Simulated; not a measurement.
Reaction (formal exchange of groups at a Ge–Si bond): `[SiH3][GeH]1[CH2][SiH2]1` + `[F][ZnH]` → `[F][Zn][GeH]1[CH2][SiH2]1` + SiH₄

Program: an electronic-structure code. Geometries: PBE0-D4/def2-TZVP. ΔE: electronic, gas phase. CBS: MP2 limit from def2 TZ/QZ plus the TZ coupled-cluster correction, frozen cores. This one scheme is used for every species. DFT in def2-TZVPP. B3LYP here is the variant with VWN-RPA as its local correlation; programs differ in this. HSE06 is defined as in plane-wave codes. For Ge outer-core shells are correlated without core-valence functions, which leaves a few kJ/mol of doubt a bond. Scalar relativity is left out up to krypton. Each species was taken in one conformer, which may not be the lowest.

| level | ΔE (kcal/mol) |
| --- | --- |
| PBE-D4 | -7.7 |
| B3LYP-D4 | -9.1 |
| HSE06-D4 | -8.1 |
| BHLYP-D4 | -9.7 |
| CAM-B3LYP-D4 | -8.9 |
| RPA@PBE/def2-TZVPP | -7.9 |
| CCSD/def2-SVP | -12.2 |
| HF/def2-QZVPP | -11.7 |

(1) What does CCSD(T)/CBS give? (Estimate.)

Largest T1 diagnostic among the species: 0.018.

## Answers

(1) The calculation gave: -10.1 kcal/mol. The listed levels differ from it by 2.4, 1.0, 2.0, 0.4, 1.2, 2.2, -2.1, -1.6 kcal/mol.

The D4 term adds +1.2 kcal/mol with B3LYP and +0.7 kcal/mol with PBE0; it sums over pairs of atoms, weighted by their polarisabilities, and B3LYP, whose exchange is more repulsive, gets the larger term. Leaving LDA and LC-ωPBE aside and taking each functional with its dispersion term where it has one, the values, not all of them listed here, spread over 3.6 kcal/mol, from B2PLYP to B97M-V. LDA lies +1.4 kcal/mol from PBE without D4.

CCSD(T)/CBS has its own doubt, a few kJ/mol and more with outer-core shells, so smaller differences from it don't rank the levels.

Wall-clock times of runs on species here (3 to 12 atoms): PBE-D4/def2-TZVPP single point (4 runs), 0.6 to 2.6 s each on 2 to 4 threads, plus one NVIDIA H100 GPU for one of the runs; CCSD(T)/def2-TZVPP single point (2 runs), 1 s to 2.1 min each on 2 to 4 threads. They ran on AMD EPYC 7R13 or Intel Xeon Platinum 8488C (where recorded). Some hosts and some GPUs were shared, and the program was a development build.
